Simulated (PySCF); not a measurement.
F, charge -1, singlet.

Input for PySCF:
```python
from pyscf import gto, scf, dft, tdscf

mol = gto.M(
    atom='''
F     0.00000000    0.00000000    0.00000000
''',
    basis='6-31+g*',
    charge=-1,
    verbose=3,
)

mf = dft.RKS(mol)
mf.xc = 'bhandhlyp'
mf.kernel()
td = mf.TDA()
td.nstates = 5
td.kernel()
td.analyze()
```

Problem. Estimate the lowest excitation energy found that PySCF with BHANDHLYP/6-31+G*, TDA returns for this input.

Solution. 10.17 eV (singlet). This lies above the electron detachment threshold of F⁻, so it is no bound excited state but a piece of the continuum confined by the small basis, and its energy depends strongly on the diffuse functions.

Problem. What total energy does BHANDHLYP/6-31+G*, TDA give?

Solution. -99.8121 Eh

Problem. What is the computed number of basis functions (BHANDHLYP/6-31+G*, TDA)?

Solution. 18
